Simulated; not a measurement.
Computed with PBE-D3(BJ)/def2-TZVP // PBE0-D3(BJ)/def2-SVP. All species are isolated molecules in the gas phase.  In the def2 sets, heavy atoms carry core potentials.

Reference species (SMILES): `[Cl][Sn]([Cl])([Cl])[CH3]` (neutral, multiplicity 1).

```yaml
LUMO: -3.15 eV
HOMO: -7.74 eV
dipole_moment: 3.41 D
HOMO–LUMO gap: 4.59 eV
```

Changed species: `[Cl][Sn]([Cl])([Cl])[CH](C)C` (Y = isopropyl; the reference has Y = methyl).

**Question.** Give the shifts of the LUMO, HOMO, dipole moment and HOMO–LUMO gap.

**Answer.** the LUMO increases by 0.09 eV, to -3.06 eV; the HOMO rises by 0.49 eV, to -7.25 eV; the dipole moment rises by 0.76 D, to 4.17 D; the HOMO–LUMO gap decreases by 0.40 eV, to 4.19 eV.
